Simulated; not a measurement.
Effect of the nuclear size on neutral seaborgium, [Rn] 5f14 6d4 7s2. Calculated with a radial shooting solver on a logarithmic mesh with Libxc functionals: Dirac Kohn-Sham, BLYP, spin-unpolarised, spherical densities, finite nucleus; open shells fill j = l - 1/2 first; Fermi nuclear charge, rms radius 5.97 fm. The rms radius is varied about that value; shifts are against it.

[
 {"rms radius (fm)": "5.2983", "total energy shift (eV)": "-308", "density at nucleus (e/bohr^3)": "2.259e+07", "1s1/2 shift (meV)": "-113000", "2s1/2 shift (meV)": "-22400", "6s1/2 shift (meV)": "-91.1", "6p1/2 shift (meV)": "-6.35", "7s1/2 shift (meV)": "-7.22", "6d3/2 shift (meV)": "4.21", "7p1/2 (empty) shift (meV)": "0.918"},
 {"rms radius (fm)": "5.5728", "total energy shift (eV)": "-182", "density at nucleus (e/bohr^3)": "2.169e+07", "1s1/2 shift (meV)": "-66900", "2s1/2 shift (meV)": "-13200", "6s1/2 shift (meV)": "-54.0", "6p1/2 shift (meV)": "-3.77", "7s1/2 shift (meV)": "-4.27", "6d3/2 shift (meV)": "2.50", "7p1/2 (empty) shift (meV)": "0.544"},
 {"rms radius (fm)": "5.9666", "total energy shift (eV)": "0", "density at nucleus (e/bohr^3)": "2.053e+07", "1s1/2 shift (meV)": "0.000", "2s1/2 shift (meV)": "0.000", "6s1/2 shift (meV)": "0.000", "6p1/2 shift (meV)": "0.000", "7s1/2 shift (meV)": "0.000", "6d3/2 shift (meV)": "0.000", "7p1/2 (empty) shift (meV)": "0.000"},
 {"rms radius (fm)": "6.1933", "total energy shift (eV)": "106", "density at nucleus (e/bohr^3)": "1.993e+07", "1s1/2 shift (meV)": "38900", "2s1/2 shift (meV)": "7700", "6s1/2 shift (meV)": "31.4", "6p1/2 shift (meV)": "2.20", "7s1/2 shift (meV)": "2.48", "6d3/2 shift (meV)": "-1.45", "7p1/2 (empty) shift (meV)": "-0.316"},
 {"rms radius (fm)": "7.3926", "total energy shift (eV)": "680", "density at nucleus (e/bohr^3)": "1.728e+07", "1s1/2 shift (meV)": "250000", "2s1/2 shift (meV)": "49300", "6s1/2 shift (meV)": "201", "6p1/2 shift (meV)": "14.2", "7s1/2 shift (meV)": "15.9", "6d3/2 shift (meV)": "-9.30", "7p1/2 (empty) shift (meV)": "-2.02"}
]

Slopes of the eigenvalues against <r^2> in GHz/fm^2, as finite differences over the two radii next to the reference (eigenvalue slopes, not the field-shift constants of lines): 1s1/2 3510000, 2s1/2 694000, 6s1/2 2830, 6p1/2 198, 7s1/2 224, 6d3/2 -131, 7p1/2 (empty) -28.5.

Time and hardware: 5 timed runs behind this took 0.32 to 0.46 s of wall time each (median 0.32 s), on one thread (processor not recorded).
